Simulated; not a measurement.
# One arrangement of a pair

The pair of Li⁺ (SMILES [Li+], atom 1) and CH₃NO (SMILES NC=O, atoms 2–7), both closed shells, in one local arrangement (a lower one may exist), relaxed at PBE0-D4/def2-TZVP:

Li1  (-0.282, -0.005, -2.897)
N2  (0.389, 0.319, 0.974)
C3  (-0.279, -0.304, 0.030)
O4  (-0.163, -0.055, -1.176)
H5  (1.045, 1.051, 0.745)
H6  (0.257, 0.077, 1.943)
H7  (-0.966, -1.082, 0.381)
(Å)

Program: an electronic-structure code. Basis: def2-TZVPPD, with def2-QZVPPD for the basis limit. Cores are frozen in the correlated methods. The outer core shell of Li, Na, Mg and K is correlated. B3LYP uses VWN-RPA correlation. Extrapolation: Hartree–Fock as exp(−7.88 √X), correlation as X^−2.97. Interaction energies count from these two fragments, frozen as in the pair, with the counterpoise correction; negative means bound.

Task: What is the interaction energy by CCSD(T) at an estimated basis limit (MP2 extrapolated from triple and quadruple zeta, plus CCSD(T) − MP2 in triple zeta)? (Judge from chemistry; the value comes from the calculation.)

Result: By the calculation: -214.6 kJ/mol. Hartree–Fock alone gives -232.7 kJ/mol at the basis limit. It counts from the two fragments frozen as in the pair.

The same quantity by other methods in triple zeta, and each one's difference from that estimate:
| method | E_int (kJ/mol) | difference |
| --- | --- | --- |
| PBE-D4 | -215.8 | -1.2 |
| revPBE-D4 | -210.8 | 3.8 |
| BLYP-D4 | -219.3 | -4.7 |
| r2SCAN-D4 | -211.7 | 2.9 |
| B97M-V | -214.0 | 0.6 |
| PBE0-D4 | -221.7 | -7.1 |
| B3LYP-D4 | -225.2 | -10.6 |
| HSE06-D4 | -221.6 | -6.9 |
| wB97X-V | -219.3 | -4.7 |
| wB97M-V | -219.6 | -5.0 |
| B2PLYP | -218.9 | -4.3 |
| HF | -230.3 | -15.7 |
| MP2 | -207.0 | 7.7 |
| CCSD | -213.6 | 1.0 |
| CCSD(T) | -209.9 | 4.7 |
Differences are method less estimate.

Task: Which atoms make the shortest contact between the fragments?

Result: Li1 and O4, 1.73 Å apart.

Energy to bend the free fragments (PBE0-D4 minima) into their shapes in the pair, CCSD(T)/def2-TZVPPD: CH₃NO 5.7 kJ/mol. This must be added to the interaction energy to get the binding energy from relaxed fragments.

Basis-set superposition shift (counterpoise-corrected less uncorrected): CCSD(T) 1.7; MP2 1.5; HF 0.1; PBE0-D4 0.2; wB97M-V 0.3 kJ/mol.

The T1 diagnostic stays at or below 0.018.

For scale, one of the runs: CCSD(T)/def2-TZVPPD, 187 basis functions, launched by `dft run in.yaml --threads 2 --pin off --events-out ev --progress --plain --max-ram 5222MiB`. The run took 39 s on 2 CPU threads of an Arm Neoverse V1 (shared host), with 2.1 GiB of host memory at its peak.
